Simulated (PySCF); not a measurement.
Input of a run (PBE0-D3(BJ)/def2-SVP geometry optimisation, gas phase (PySCF 2.14.0)), started from GFN2-xTB:
```
{"job": {"xc": "PBE0", "basis": "def2-SVP", "d3": "d3bj", "grid": 1, "shake": 0.01, "kind": "geom"}, "charge": 0, "multiplicity": 1}
C     -1.868580     0.753260    -0.250260
C     -1.793240    -0.728970    -0.430070
S     -0.228890    -1.277280    -1.169000
C      1.001740    -0.888330     0.180470
C      1.750650     0.383950    -0.115900
C      2.610670     0.714700     1.001710
N      3.288070     0.947110     1.903400
H     -2.881870     1.048950     0.053640
H     -1.677770     1.288330    -1.175380
H     -1.199450     1.134130     0.515350
H     -2.547250    -1.084710    -1.122960
H     -1.906610    -1.249030     0.526370
H      0.373830    -0.799090     1.101270
H      1.630100    -1.738190     0.261280
H      1.068790     1.219730    -0.272130
H      2.360770     0.273070    -0.997050
```

Output (energies in Eh, forces in Eh/bohr):
```
step   0  E = -648.13249211  max force = 0.053034
step   1  E = -648.13807675  max force = 0.010500
step   2  E = -648.13834901  max force = 0.001260
step   3  E = -648.13837495  max force = 0.000567
step   4  E = -648.13838759  max force = 0.000591
step   5  E = -648.13839782  max force = 0.000428
optimisation converged
```

Summarise the run.

The energy falls by 3.7 kcal/mol over 6 energy and gradient evaluations, the largest force component goes from 0.0530 to 4.3e-04 Eh/bohr, and the atoms move by 0.065 Å rms after alignment. The bond that changes most is S3–C4 (sulfide sulfur to sp3 carbon bound to sulfur), which shortens by 0.054 Å. Bonds longer at the end by more than 0.005 Å: 11 of 15; shorter: 2. Among the angles that change most is S3–C4–H13, from 104.0° to 109.1°. The energy never rose by more than 1e-6 Eh on the way. The first step brought 95 % of the lowering.

What are the final bond lengths?

C1–C2 1.517 Å, C2–S3 1.817 Å, S3–C4 1.813 Å, C4–C5 1.532 Å, C5–C6 1.459 Å, C6≡N7 1.157 Å, C1–H8 1.102 Å, C1–H9 1.100 Å, C1–H10 1.101 Å, C2–H11 1.102 Å, C2–H12 1.102 Å, C4–H13 1.101 Å, C4–H14 1.100 Å, C5–H15 1.100 Å, C5–H16 1.101 Å. Numbering counts from 1 in the input's order; the species is `CCSCCC#N`.

The run used 147 basis functions and 41 SCF cycles in all. The run took 53 s on one thread, Arm Neoverse V1 (aarch64), no GPU (shared host), and the process peaked at 0.58 GiB of memory.

PBE0-D3(BJ)/def2-SVP frequencies: not computed here. The numbers are those of one conformer.

Shape of the structure used: `[CH3:1][CH2:2][S:3][CH2:4][CH2:5][C:6]#[N:7]`: C1–C2–S3–C4 66°, C2–S3–C4–C5 -98°, S3–C4–C5–C6 180°.
